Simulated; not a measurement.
Values are calculated unless marked as measured or tabulated.
Ionisation ladder of vanadium, from V I to V IV. Each ion is in the ground configuration listed by NIST, and IE = E(next ion) - E(this ion). Level of theory: scalar-relativistic Kohn-Sham, r2SCAN, spin-polarised, spherical densities, finite nucleus; open shells are filled with parallel spins first; meta-GGA in the generalised Kohn-Sham scheme; Fermi nuclear charge, rms radius 3.6002 fm (a radial shooting solver on a logarithmic mesh with Libxc functionals).

\begin{tabular}{lrrrrrrrrr}
species & configuration & E (hartree) & IE, Delta-SCF (eV) & -e(HOMO) (eV) & HOMO & <r> HOMO (bohr) & IE, NIST (eV) & kind & error (eV) \\ \hline
V I & [Ar] 3d3 4s2 & -949.26415 & 5.553 & 4.362 & 4s down & 3.59 & 6.746 & exp. & -1.193 \\
V II & [Ar] 3d4 & -949.06007 & 15.798 & 9.834 & 3d up & 1.50 & 14.63 & exp. & +1.164 \\
V III & [Ar] 3d3 & -948.47952 & 29.819 & 22.326 & 3d up & 1.30 & 29.311 & exp. & +0.508 \\
V IV & [Ar] 3d2 & -947.38369 & 46.374 & 37.729 & 3d up & 1.17 & 46.709 & exp. & -0.335 \\
\end{tabular}

Reference values: NIST Atomic Spectra Database (measured). Errors are taken from the NIST values before rounding. The ionisation energy per charge of the ion left behind rises most, in proportion, at V II ([Ar] 3d4), from 5.553 to 7.899 eV. Against the entries that are not theoretical the mean signed error is -2.2 % and the largest -17.7 %. Open shells are spherical and high-spin; term and fine-structure splittings are not resolved.

Run times: 5 timed runs behind this needed 0.13 to 3.8 s of wall time each (median 0.14 s), on one thread (processor not recorded).
